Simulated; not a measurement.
Stretching the Si2–H6 bond in H6SiSn (SMILES [SiH3][SnH3]) (multiplicity 1 held, fragments rigid). Energies count from the point at 1.482 Å.
Geometry at that point (charge 0, multiplicity 1):
```json
[
 {"atom": "Sn", "x (Å)": "-0.6178", "y (Å)": "0.0613", "z (Å)": "-0.0110"},
 {"atom": "Si", "x (Å)": "1.9443", "y (Å)": "-0.1929", "z (Å)": "0.0348"},
 {"atom": "H", "x (Å)": "-1.3153", "y (Å)": "-0.9768", "z (Å)": "-1.1819"},
 {"atom": "H", "x (Å)": "-1.0669", "y (Å)": "1.6691", "z (Å)": "-0.3960"},
 {"atom": "H", "x (Å)": "-1.2990", "y (Å)": "-0.3272", "z (Å)": "1.5121"},
 {"atom": "H", "x (Å)": "2.3113", "y (Å)": "-1.5893", "z (Å)": "0.3693"},
 {"atom": "H", "x (Å)": "2.5274", "y (Å)": "0.7126", "z (Å)": "1.0530"},
 {"atom": "H", "x (Å)": "2.5132", "y (Å)": "0.1474", "z (Å)": "-1.2908"}
]
```

R- and RO- levels are restricted; in cc, def2 and unpolarised 6-31G sets they are followed outwards from rest. Active spaces are followed from a long bond inwards. Levels need not reach the same state.

Correlated levels freeze the cores. Filled d and f shells under p-block atoms count as core.

Programs: an electronic-structure code (Gaussian orbitals).  In def2 rows elements past Kr take small-core potentials, without spin–orbit coupling.

R-PBE/def2-TZVPP gives 483.5 kJ/mol for the energy at R = 4.743 Å.

Q: How do the other levels lie against it? Give each less PBE: R-r2SCAN/def2-TZVPP, R-B3LYP/def2-TZVPP, R-wB97X-V/def2-TZVPP, R-MP2/def2-TZVPP, R-CCSD(T)/def2-TZVPP, SC-NEVPT2 on CASSCF(2,2)/def2-TZVPP, FIC-MRCISD+Q on CASSCF(2,2)/def2-TZVPP.

A: R-r2SCAN/def2-TZVPP 36.4; R-B3LYP/def2-TZVPP 45.4; R-wB97X-V/def2-TZVPP 165.5; R-MP2/def2-TZVPP 41.8; R-CCSD(T)/def2-TZVPP -151.8; SC-NEVPT2 on CASSCF(2,2)/def2-TZVPP -113.9; FIC-MRCISD+Q on CASSCF(2,2)/def2-TZVPP -98.8 kJ/mol. 4 of 7 lie above PBE; the widest gap is to R-wB97X-V/def2-TZVPP. With the bond stretched this far, restricted CCSD(T) breaks down and falls below both multireference levels: its value is a failure of the method, not the bond's true energy.

Doubts at one or more of the structures used: a restricted determinant that unrestricted orbitals would lower (R-PBE/def2-TZVPP, R-r2SCAN/def2-TZVPP, R-B3LYP/def2-TZVPP, R-wB97X-V/def2-TZVPP, R-MP2/def2-TZVPP, R-CCSD(T)/def2-TZVPP); other coupled-cluster roots lie near (R-CCSD(T)/def2-TZVPP); T1 above 0.05 (R-CCSD(T)/def2-TZVPP).

The program is a quantum-chemistry and plane-wave code.
